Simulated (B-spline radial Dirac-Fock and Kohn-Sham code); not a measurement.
Atomic SCF run for Bk

ΔSCF core binding energies without Breit or QED terms, calculated with a radial atomic solver. Keys: rel is the Hamiltonian (dirac, or spin-free x2c and nr, where L3 and M5 stand for the whole 2p and 3d shells), method is hf or an exchange,correlation pair (spin-unpolarised, also for the hole states), nuc the nuclear model, radius_factor scales its radius, rmax is the box in bohr, h the logarithmic mesh step, order the B-spline order, points the quadrature points per cell, c_factor scales the speed of light, and damp, ndamp, maxit and tol steer the iteration. The run stops when the commutator error falls below 10·tol·max(1, Z/10), or the numerical noise floor, and the energy has settled to about 1e-8 Ha; the virial ratio is −V/T.

Input (task.json):

```json
{"items": [{"Z": 97, "q": 0, "cfg": [[1, 0, 2], [2, 0, 2], [2, 1, 6], [3, 0, 2], [3, 1, 6], [3, 2, 10], [4, 0, 2], [4, 1, 6], [4, 2, 10], [4, 3, 14], [5, 0, 2], [5, 1, 6], [5, 2, 10], [5, 3, 9], [6, 0, 2], [6, 1, 6], [7, 0, 2]], "A": 247, "rrms": 5.8153, "do": "settings", "holes": ["K", "L3", "M5"],
  "settings": [{"rel": "dirac", "method": "hf", "nuc": "fermi", "radius_factor": 1.0, "rmax": 60.0, "h": 0.3, "order": 8, "points": 10, "c_factor": 1.0, "maxit": 60, "damp": 0.5, "ndamp": 3, "tol": 1e-08}]}]}
```

Command: `python xray2_run.py task.json out`

Ground-state iterations:

```
iter   energy (Ha)        error
   1   -32154.92104575  4.54e+00
   2   -32170.82371008  8.61e-01
   3   -32182.23540753  2.50e-01
   4   -32183.30965448  1.01e-01
   5   -32183.51079075  3.66e-02
   6   -32183.53090571  1.21e-02
   7   -32183.53323415  4.98e-03
   8   -32183.53437518  2.82e-03
   9   -32183.53456986  2.45e-04
  10   -32183.53457522  5.38e-05
  11   -32183.53457546  1.32e-05
  12   -32183.53457547  1.06e-06
  13   -32183.53457547  1.96e-07
```

The ground state converged in 13 iterations, with total energy -32183.53458 Ha, virial ratio 1.79364 and highest orbital energy -5.34 eV. ΔSCF binding energies: K (1s) 132441.7 eV, L3 (2p3/2) 19508.1 eV, M5 (3d5/2) 4140.3 eV.
